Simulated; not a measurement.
# AlGeH5O: structure from calculated spectroscopic constants

These gas-phase data were calculated for one isomer of AlGeH5O at PBE0-D3(BJ)/def2-SVP (harmonic, unscaled wavenumbers; equilibrium rotational constants with average atomic masses):

* rotational constants: 17.99, 2.019, 1.857 GHz
* all wavenumbers above 1500 cm⁻¹: 3971, 2148, 2129, 2126, 1921
* dipole moment: 1.38 D (PBE0/def2-TZVPD)

Candidates:

(1) `[AlH2][O][GeH3]`, a singlet
(2) `[OH][AlH][GeH3]`, a singlet

**Question.** Which structure fits?

**Answer.** Candidate (2). The band at 3971 cm⁻¹ lies where the O–H stretch is expected; (1) has no mode between 3300 and 4000 cm⁻¹.

The same quantities for all candidates:

|  | rotational constants (GHz) | wavenumbers above 1500 cm⁻¹ | dipole (D) | E above the lowest, PBE0-D3(BJ)/def2-SVP (kcal/mol) |
| --- | --- | --- | --- | --- |
| (1) | 41.88, 1.917, 1.877 | 2165, 2164, 2148, 1961, 1943 | 0.68 | 0.6 |
| (2) | 17.99, 2.019, 1.857 | 3971, 2148, 2129, 2126, 1921 | 1.38 | 0.0 |

Each candidate is one conformer. Programs: an electronic-structure code.

Run times: 6 timed runs behind this (inputs of 8 atoms) took 6.6 to 76 s of wall time each (median 64 s), on 2 threads of Arm Neoverse V1. The hosts were shared, so the times are rough. The program was a development build.
